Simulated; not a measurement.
The lawrencium ion Lr2+ inside a hard spherical wall (all orbitals vanish at R), configuration held at [Rn] 5f14 7s1 and not refilled when levels cross. All-electron calculation, scalar-relativistic Kohn-Sham, PBEsol, spin-polarised, spherical densities, finite nucleus; open shells are filled with parallel spins first (spin-orbit coupling, left out, can overturn this in heavy ions); Fermi nuclear charge, rms radius 5.95 fm (estimated from 0.836 A^(1/3) + 0.57 fm). Program: a radial shooting solver on a logarithmic mesh with Libxc functionals. Eigenvalues in eV for spin up, with the zero of energy where the potential of the charges vanishes at infinity; a dash marks a level that is unbound or too diffuse for the functional's potential to be trusted. A positive occupied level is held by the wall or, in an anion where self-interaction has pushed it up, behind a barrier. The pressure on the wall is -dE/dV.

R (bohr)  E (hartree)  kinetic (hartree)    e(6s)    e(6p)    e(5f)    e(7s)  e(6d, empty)  e(7p, empty)  pressure (GPa)
free      -37482.7653          46586.477  -87.306  -46.381  -28.312  -18.677       -15.889       -11.843               0
20        -37482.7653          46586.477  -87.306  -46.381  -28.312  -18.677       -15.889       -11.843        < 0.0001
12        -37482.7653          46586.477  -87.306  -46.381  -28.312  -18.677       -15.889       -11.843        < 0.0001
10        -37482.7653          46586.478  -87.305  -46.380  -28.312  -18.676       -15.889       -11.834        0.000286
6         -37482.7566          46586.566  -87.090  -46.178  -28.098  -18.334       -15.639       -10.445           0.903
5         -37482.7236          46586.807  -86.639  -45.764  -27.644  -17.245       -14.985        -7.612            6.03
4         -37482.5628          46587.778  -85.315  -44.553  -26.264  -12.838       -12.637         1.254            48.9
3.5       -37482.2845          46589.360  -83.621  -42.925  -24.416   -6.559        -9.447        12.057             167
3         -37481.5032          46593.598  -79.926  -39.040  -20.233    7.588        -2.390        33.784             672
2         -37469.4892          46648.411  -46.929    3.137   15.614   134.94        62.019        197.68           21000
1.5       -37424.4189          46825.874   44.361   125.06   92.117   429.10        223.22        540.55          199000

Cost: 11 timed runs behind this took 0.29 to 0.37 s of wall time each (median 0.35 s), on one thread (processor not recorded).
